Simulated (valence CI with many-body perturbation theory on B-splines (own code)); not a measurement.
# Ac⁵⁶⁺: calculated level list

Level of theory: valence CI with perturbative core correlation (CI+MBPT): five valence electrons over a frozen Dirac-Fock core [Ar] 3d10, a basis of 11 s, 11 p, 10 d, 8 f, 5 g, 2 h functions for each j, with the one-electron correlation potential Σ1, the two-electron term Σ2, the three-electron term Σ3, Breit, model QED; selected CI, second order for the rest, scaled by the run's own slope (own B-spline code, finite nucleus).

The last digits are not significant, and no measured levels were compared; by estimate large intervals hold to a few tenths of a per cent, small ones and those within an open d or f shell to about a per cent. Among the levels kept, up to 2100 cm⁻¹ of a level comes from second order outside the variational space, and about a tenth of that is noise between levels of different J, which matters for small intervals.

Levels 136 to 174 of 174, with energies above the lowest level, (4s^2 4p1/2^2 4p3/2) J=3/2. "Leading %" is the weight of the configuration and term that name the level; weights of strongly mixed levels are sums over their largest components and can fall short. In the jj column 3d3/2^4 stands for four electrons in 3d with j = 3/2. Lifetimes count E1, E2, E3, M1 and M2 decay at the calculated energies, and are blank where another channel may lead or the interval is too uncertain; long ones can be off by a factor of two.

```tsv
No.	Configuration	Term	J	E (eV)	Leading %	Lifetime	g	Leading jj
136	4s 4p3 4f	2F	5/2	915.14	32	1.14 ps	1.059	4s 4p1/2^2 4p3/2 4f7/2 (69 %)
137	4s 4p3 4d	4D°	5/2	916.13	39	775 fs	1.340	4s 4p1/2 4p3/2^2 4d5/2 (94 %)
138	4s 4p3 4f	4H	7/2	916.28	16	492 fs	1.011	4s 4p1/2^2 4p3/2 4f5/2 (63 %)
139	4s 4p3 4d	4D°	3/2	920.41	29	523 fs	1.209	4s 4p1/2 4p3/2^2 4d5/2 (95 %)
140	4s 4p3 4d	2P°	1/2	920.82	41	531 fs	1.402	4s 4p1/2 4p3/2^2 4d5/2 (85 %)
141	4s 4p3 4f	2D	3/2	921.12	42	1.98 ps	0.849	4s 4p1/2^2 4p3/2 4f7/2 (83 %)
142	4s 4p3 4d	2F°	7/2	922.59	48	742 fs	1.135	4s 4p1/2 4p3/2^2 4d5/2 (92 %)
143	4s 4p3 4d	4D°	5/2	923.73	33	390 fs	1.292	4s 4p1/2 4p3/2^2 4d5/2 (92 %)
144	4s 4p3 4f	2F	7/2	925.63	26	618 fs	1.103	4s 4p1/2^2 4p3/2 4f7/2 (69 %)
145	4s 4p3 4f	2G	9/2	927.20	34	549 fs	1.120	4s 4p1/2^2 4p3/2 4f7/2 (86 %)
146	4s 4p3 4d	2P°	3/2	929.38	43	411 fs	1.398	4s 4p1/2 4p3/2^2 4d5/2 (90 %)
147	4s 4p3 4d	2F°	7/2	929.48	35	334 fs	1.220	4s 4p1/2 4p3/2^2 4d5/2 (92 %)
148	4s 4p4	4P	1/2	929.85	37	194 fs	1.882	4s 4p3/2^4 (97 %)
149	4s 4p3 4f	2D	5/2	930.06	20	551 fs	1.241	4s 4p1/2^2 4p3/2 4f7/2 (66 %)
150	4s 4p3 4d	2G°	9/2	931.53	75	350 fs	1.126	4s 4p1/2 4p3/2^2 4d5/2 (90 %)
151	4s 4p3 4d	4D°	7/2	932.98	37	284 fs	1.227	4s 4p1/2 4p3/2^2 4d5/2 (97 %)
152	4s 4p3 4d	4D°	5/2	933.21	37	353 fs	1.206	4s 4p1/2 4p3/2^2 4d5/2 (93 %)
153	4s 4p3 4d	2F°	5/2	935.40	42	563 fs	1.089	4s 4p1/2 4p3/2^2 4d5/2 (92 %)
154	4s 4p2 4d2	4F	9/2	938.34	12	636 fs	1.227	4s 4p1/2^2 4d5/2^2 (65 %)
155	4s 4p3 4d	2P°	3/2	939.14	41	414 fs	1.090	4s 4p1/2 4p3/2^2 4d5/2 (93 %)
156	4s 4p3 4d	2D°	5/2	941.69	47	316 fs	1.237	4s 4p1/2 4p3/2^2 4d5/2 (93 %)
157	4s 4p3 4d	2F°	7/2	941.75	48	303 fs	1.190	4s 4p1/2 4p3/2^2 4d5/2 (89 %)
158	4s 4p2 4d2	2D	5/2	943.27	12	658 fs	1.277	4s 4p1/2^2 4d5/2^2 (64 %)
159	4s 4p3 4d	2D°	3/2	947.21	44	228 fs	1.052	4s 4p1/2 4p3/2^2 4d5/2 (88 %)
160	4s 4p3 4d	2S°	1/2	947.48	42	267 fs	1.150	4s 4p1/2 4p3/2^2 4d5/2 (89 %)
161	4s 4p2 4d2	2D	3/2	949.50	24	768 fs	1.040	4s 4p1/2^2 4d5/2^2 (88 %)
162	4s2 4p 4d 4f	4I	9/2	950.70	58	18.5 ps	0.812	4s^2 4p1/2 4d3/2 4f5/2 (99 %)
163	4s 4p2 4d2	2F	7/2	951.44	15	594 fs	1.059	4s 4p1/2^2 4d5/2^2 (75 %)
164	4s2 4p 4d2	4F°	3/2	953.94	27	94.3 fs	0.905	4s^2 4p3/2 4d3/2^2 (80 %)
165	4s 4p2 4d2	4P	1/2	954.21	41	790 fs	1.960	4s 4p1/2^2 4d5/2^2 (94 %)
166	4s 4p3 4d	2D°	5/2	954.32	27	160 fs	1.029	4s 4p1/2 4p3/2^2 4d5/2 (64 %)
167	4s2 4p 4d2	2G°	7/2	954.62	32	116 fs	1.047	4s^2 4p3/2 4d3/2^2 (91 %)
168	4s2 4p 4d2	4F°	5/2	955.14	25	124 fs	1.018	4s^2 4p3/2 4d3/2^2 (58 %)
169	4s2 4p 4d2	4D°	1/2	955.20	61	102 fs	0.288	4s^2 4p3/2 4d3/2^2 (86 %)
170	4s 4p3 4d	2D°	3/2	956.63	33	215 fs	1.163	4s 4p1/2 4p3/2^2 4d5/2 (88 %)
171	4s2 4p 4d 4f	4G	5/2	960.84	43	994 fs	0.778	4s^2 4p1/2 4d3/2 4f5/2 (96 %)
172	4s2 4p 4d 4f	4H	7/2	963.59	50	1.41 ps	0.794	4s^2 4p1/2 4d3/2 4f5/2 (95 %)
173	4s2 4p 4d2	2P°	3/2	965.72	32	110 fs	1.375	4s^2 4p3/2 4d3/2^2 (89 %)
174	4s2 4p 4d 4f	2D	3/2	966.98	38	1.31 ps	0.804	4s^2 4p1/2 4d3/2 4f5/2 (96 %)
```

Where two levels of one J and parity lie close, their mixing, g and order are uncertain.

The run behind this needed 9.5 min of wall time on one thread of Arm Neoverse N1. The host was shared with other jobs, which can slow a run.
